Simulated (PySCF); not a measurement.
**A series of derivatives of C=CN([SiH3])CC**

Parent skeleton `[CH2:1]=[CH:2][N:3]([SiH3:4])[CH2:5][CH3:6]`; one hydrogen on atom 5 is replaced by X. Hydrogens on one atom are averaged.

PySCF calculation with structure optimised with GFN2-xTB and shieldings: GIAO PBE0/pcSseg-1; no solvent model, averaged over atoms made equivalent by symmetry, fast rotation or ring inversion, no relativistic terms, one computed conformer.

Referencing at the same level of theory: 13C (σ = 186.93 ppm), 29Si (σ = 349.16 ppm), 1H (σ = 31.72 ppm) vs TMS; 15N (σ = 267.73 ppm) against NH3.

Parent (X = H): C1 85.6, C2 145.4, N3 84.2, Si4 -44.4, C5 43.8, C6 12.6, H(C1) 4.01, H(C2) 6.29, H(Si4) 4.75 ppm. Effects are Δδ = δ(X) − δ(H), positive for deshielding.

Task: Order these by the shift of C6, most shielded first.
A. X = CF3
B. X = ethynyl
C. X = CHF2
D. X = C2H5
E. X = CH2CN

Result: A (-0.2 ppm), C (+3.8 ppm), E (+9.8 ppm), D (+12.2 ppm), B (+14.8 ppm).

Task: Order these by the shift of C5, most shielded first.
A. X = CH2SiH3
B. X = CF3
C. X = ethynyl
D. X = CHF2

Result: C (+7.8 ppm), B (+11.6 ppm), A (+14.8 ppm), D (+18.6 ppm).

Experimental scales use liquid or dissolved standards, which lie at an offset from isolated NH3 (liquid NH3: subtract about 20 ppm).

Cost: 10 timed runs behind this (PBE0/pcSseg-1 NMR shielding; inputs of 17 to 24 atoms) took 23 to 97 s of wall time each (median 39 s), on one thread of various Arm Neoverse and Intel Xeon processors. The hosts were shared, so the times are rough.
